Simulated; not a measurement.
Species: Lv. Configuration: [Rn] 5f14 6d10 7s1 7p4 7d1 (a chosen configuration; the ground configuration is not known). Method: Dirac Kohn-Sham, BLYP, spin-unpolarised, spherical densities, finite nucleus; open shells fill j = l - 1/2 first; Fermi nuclear charge, rms radius 6.12 fm (estimated from 0.836 A^(1/3) + 0.57 fm); computed with a radial shooting solver on a logarithmic mesh with Libxc functionals.

Unscreened Slater integrals over Kohn-Sham orbitals (hartree). Large and small components are both included. Empty in this configuration: 7d5/2.

integral             value
F0(7d3/2,7d3/2)    0.11702
F2(7d3/2,7d3/2)   0.056269
F0(7d3/2,7p3/2)    0.15445
F2(7d3/2,7p3/2)   0.051148
G1(7d3/2,7p3/2)   0.044996
G3(7d3/2,7p3/2)   0.027346
F0(7d3/2,7p1/2)    0.15840
G1(7d3/2,7p1/2)   0.017261
F0(7d3/2,7s1/2)    0.15953
G2(7d3/2,7s1/2)  0.0067233
F0(7d3/2,7d5/2)    0.11099
F2(7d3/2,7d5/2)   0.053165
G2(7d3/2,7d5/2)   0.052960
G4(7d3/2,7d5/2)   0.033437
F0(7p3/2,7p3/2)    0.29218
F2(7p3/2,7p3/2)    0.15836
F0(7p3/2,7p1/2)    0.33029
G2(7p3/2,7p1/2)    0.14250
F0(7p3/2,7s1/2)    0.34378
G1(7p3/2,7s1/2)    0.14034
F0(7p3/2,7d5/2)    0.14083
F2(7p3/2,7d5/2)   0.041544
G1(7p3/2,7d5/2)   0.032095
G3(7p3/2,7d5/2)   0.019679
F0(7p1/2,7p1/2)    0.39795
F0(7p1/2,7s1/2)    0.42627
G1(7p1/2,7s1/2)    0.28783
F0(7p1/2,7d5/2)    0.14359
G3(7p1/2,7d5/2)  0.0071957
F0(7s1/2,7s1/2)    0.46342
F0(7s1/2,7d5/2)    0.14440
G2(7s1/2,7d5/2)  0.0038531
F0(7d5/2,7d5/2)    0.10584
F2(7d5/2,7d5/2)   0.051075
F4(7d5/2,7d5/2)   0.032260

Cost: the run behind this took 0.32 s of wall time on one thread (processor not recorded).
